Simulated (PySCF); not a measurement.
Job file and geometry (Å, from GFN2-xTB) of an NMR shielding run on SMILES C[S][Ge@H]([CH3])[F], C2H7FGeS, PySCF 2.14.0, density-fitted response routines, GIAO PBE0/pcSseg-1 NMR shielding, non-relativistic, gas phase; density fitting, a coarse starting grid and PySCF grid level 2 are the driver's defaults:

```
$ OMP_NUM_THREADS=1 python probes_run.py task.json out

{"job": {"kind": "nmr", "xc": "PBE0", "basis": "pcSseg-1"}, "charge": 0, "multiplicity": 1}
C      2.455954     0.385283     0.220927
S      0.896484     1.338556     0.254925
Ge    -0.532352    -0.313977    -0.133547
C     -2.432734     0.098131     0.229341
F     -0.100870    -1.604872     1.019592
H      2.584843    -0.085253    -0.749897
H      3.251484     1.101920     0.395709
H      2.442578    -0.361580     1.009071
H     -0.207313    -1.076322    -1.417349
H     -2.841374     0.737178    -0.546723
H     -3.000064    -0.826808     0.270292
H     -2.515439     0.607058     1.186353
```

**Question.** Write the output of this run.

**Answer.** 
```
coarse grid: 46696 points
cycle   1  E = -2654.5486998821  dE = -5.043e-01  |g| = 1.096e+00  |ddm| = 3.098e+00
cycle   2  E = -2654.3591024612  dE =  1.896e-01  |g| = 1.543e+00  |ddm| = 1.576e+00
cycle   3  E = -2654.6710315690  dE = -3.119e-01  |g| = 2.291e-01  |ddm| = 1.086e+00
cycle   4  E = -2654.6785001926  dE = -7.469e-03  |g| = 7.207e-02  |ddm| = 1.747e-01
cycle   5  E = -2654.6792054338  dE = -7.052e-04  |g| = 9.406e-03  |ddm| = 5.620e-02
cycle   6  E = -2654.6792296083  dE = -2.417e-05  |g| = 2.290e-03  |ddm| = 1.411e-02
cycle   7  E = -2654.6792310312  dE = -1.423e-06  |g| = 3.661e-04  |ddm| = 2.822e-03
final grid: 96408 points
cycle   8  E = -2654.6792934640  dE = -7.075e-08  |g| = 4.391e-04  |ddm| = 1.422e-03
cycle   9  E = -2654.6792934391  dE =  2.495e-08  |g| = 5.513e-04  |ddm| = 1.082e-03
cycle  10  E = -2654.6792935120  dE = -7.298e-08  |g| = 5.384e-05  |ddm| = 5.670e-04
cycle  11  E = -2654.6792935124  dE = -3.638e-10  |g| = 1.377e-05  |ddm| = 4.169e-05
converged SCF energy = -2654.6792935124

GIAO shielding tensors (ppm)
atom      isotropic    diamagn.    paramagn.     s11        s22        s33       span
  0 C      172.604     250.572     -77.968    161.799    165.276    190.737     28.938
  1 S      620.360    1058.781    -438.421    516.193    588.703    756.184    239.990
  2 Ge    1197.362    2756.784   -1559.422   1079.492   1237.223   1275.373    195.881
  3 C      181.447     253.037     -71.590    169.505    178.440    196.397     26.891
  4 F      370.211     478.512    -108.301    325.633    376.231    408.769     83.136
  5 H       29.514      30.185      -0.671     23.894     27.426     37.223     13.329
  6 H       29.605      28.538       1.067     23.820     26.420     38.576     14.756
  7 H       29.036      30.071      -1.035     22.302     28.230     36.575     14.273
  8 H       25.275      29.262      -3.987     19.168     20.206     36.452     17.285
  9 H       31.075      29.545       1.531     26.072     28.061     39.093     13.022
 10 H       30.637      28.816       1.821     25.629     27.614     38.669     13.040
 11 H       30.569      29.957       0.612     25.399     28.610     37.698     12.299
```

Relativistic effects, spin–orbit coupling among them, are left out; they matter for Ge and for the light atoms bonded to it.

Size and cost of the density-fitted run: 151 basis functions, 11 s wall time on 1 thread of an AMD EPYC 9R14, shared host; peak memory 0.69 GiB.
